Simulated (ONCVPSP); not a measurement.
## Scattering properties, ONCV potential for barium (Ba)

```json
{
 "Element": "Ba",
 "Generator": "ONCVPSP 4.0.1",
 "Type": "optimised norm-conserving Vanderbilt (ONCV)",
 "Functional": "PBE",
 "Relativity": "fully relativistic",
 "Frozen core": "[Kr] 4d10",
 "Valence charge": "10",
 "Reference configuration": "5s2 5p6 6s1.5 (charge +0.5)",
 "Partial waves": "5s+6s: rc 2.80 bohr, ncon 3, nbas 8, qcut 4.7 1/bohr, 2 projectors; 5p: rc 2.05 bohr, ncon 4, nbas 8, qcut 3.8 1/bohr, 2 projectors, debl 2.1 Ha; d scattering state at 0.1 Ha: rc 2.05 bohr, ncon 5, nbas 9, qcut 5.3 1/bohr, local",
 "Local potential": "the d channel",
 "Core correction": "Teter function, fcfact 2, rcfact 1.05"
}
```

Open shells are filled in proportion to 2j + 1.

In the d channel the program set the typed energies aside and used 0.050 Ha (j = l + 1/2; the other j can differ).

The phase is arctan(r·R′/R) of the radial function R(r), unwrapped; energies in Ha, scanned from -3 to 5 Ha. A pole is an energy at which the radial function vanishes at the test radius. The pseudo phase is shifted by a multiple of π to meet the all-electron one at the reference energy, and phase errors are pseudo minus all-electron; the curves can meet again beyond the range given. Levels narrower than the energy grid can be missing from the lists of poles.

```tsv
channel	radius (bohr)	reference energy (Ha)	poles, all-electron	poles, pseudo	unbroken range about the reference energy with phases within 0.05 rad	phase error 1 Ha above the reference energy (rad)
s	2.84	-0.20	-1.23, 1.96	-1.23, 1.82, 4.34	below 2.3	-0.006
p3/2	2.08	-0.76	0.51	0.51	below 3.0	-0.000
p1/2	2.08	-0.84	0.29	0.29	below 2.8	-0.000
d5/2	2.08	0.05	2.04	1.83	below 2.5	-0.015
d3/2	2.08	0.05	1.98	1.83	below 2.6	-0.006
```

Phases in the d5/2 channel:

```
E (Ha)  all-electron  pseudo
 -2.98         1.331   1.294
 -2.76         1.304   1.277
 -2.54         1.280   1.258
 -2.32         1.254   1.234
 -2.10         1.224   1.206
 -1.88         1.188   1.171
 -1.66         1.143   1.125
 -1.44         1.083   1.065
 -1.22         1.001   0.982
 -1.00         0.881   0.860
 -0.78         0.695   0.670
 -0.56         0.396   0.366
 -0.34        -0.047  -0.076
 -0.12        -0.522  -0.543
  0.10        -0.870  -0.885
  0.32        -1.088  -1.101
  0.54        -1.227  -1.240
  0.76        -1.322  -1.335
  0.98        -1.390  -1.404
  1.20        -1.442  -1.458
  1.42        -1.483  -1.502
  1.64        -1.518  -1.541
  1.86        -1.549  -1.576
  2.08        -1.576  -1.609
  2.30        -1.603  -1.643
  2.52        -1.628  -1.680
  2.74        -1.655  -1.722
  2.96        -1.683  -1.775
  3.18        -1.714  -1.846
  3.40        -1.752  -1.953
  3.62        -1.798  -2.141
  3.84        -1.859  -2.524
  4.06        -1.947  -3.244
  4.28        -2.087  -3.880
  4.50        -2.337  -4.189
  4.72        -2.812  -4.345
  4.94        -3.476  -4.437
```

The ONCVPSP run behind this took 9.5 s on one thread (processor not recorded).
